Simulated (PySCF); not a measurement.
A species of formula C6H10OSSi has this rotational fingerprint, computed with PBE0/pcSseg-1 in PySCF (dipole) on a GFN2-xTB geometry, gas phase:

| Quantity | Value |
| --- | --- |
| Rotational constants | A = 1625, B = 991.9, C = 703.5 MHz |
| Dipole components | \|μa\| = 3.06 D, \|μb\| = 0.65 D, \|μc\| = 0.57 D |
| Inertial defect | -102.09 u·Å² |
| κ | -0.37 |

**Question.** Which candidate fits, each taken in the one conformer that was computed?
A. `[CH2:1]=[C:2]1[SiH2:3][S:4][C:5]([CH3:6])([CH3:7])[C:8]1=[O:9]` with C1–C2–Si3–S4 179°, C2–Si3–S4–C5 -15°, Si3–S4–C5–C6 -87°, S4–C5–C8–O9 146°
B. `[CH3:1][C:2](=[S:3])[C@@H:4]1[O:5][CH:6]=[CH:7][Si@H:8]1[CH3:9]` with C1–C2–C4–O5 26°
C. `[CH3:1][C:2]1([CH3:3])[S:4][SiH2:5][CH:6]=[CH:7][C:8]1=[O:9]` with C1–C2–S4–Si5 -66°, C2–S4–Si5–C6 -22°, S4–Si5–C6–C7 -5°, C6–C7–C8–O9 -135°

**Answer.** B. It is CC(=S)[C@@H]1OC=C[Si@H]1C, an asymmetric top, point group C1. The candidates at the same level (rigid rotor, commonest isotopes):

| SMILES | A (MHz) | B (MHz) | C (MHz) | μa (D) | μb (D) | μc (D) | Δ (u·Å²) | point group | rotor |
| --- | --- | --- | --- | --- | --- | --- | --- | --- | --- |
| CC(=S)[C@@H]1OC=C[Si@H]1C | 1625 | 991.9 | 703.5 | 3.06 | 0.65 | 0.57 | -102.09 | C1 | asymmetric top |
| CC1(C)S[SiH2]C=CC1=O | 1657 | 1172 | 911.3 | 1.79 | 0.31 | 2.73 | -181.58 | C1 | asymmetric top |
| C=C1[SiH2]SC(C)(C)C1=O | 1491 | 1299 | 846.4 | 1.71 | 0.45 | 1.54 | -130.80 | C1 | asymmetric top |

`C=C1[SiH2]SC(C)(C)C1=O` has B 31 % too high; `CC1(C)S[SiH2]C=CC1=O` has C 30 % too high. No structure here is proved a minimum.

Timing: 3 timed runs behind this (PBE0/pcSseg-1 NMR shielding; inputs of 19 atoms) needed 86 s to 3 min of wall time each, on one thread of various AMD EPYC, Arm Neoverse and Intel Xeon processors. The hosts were shared with other jobs.
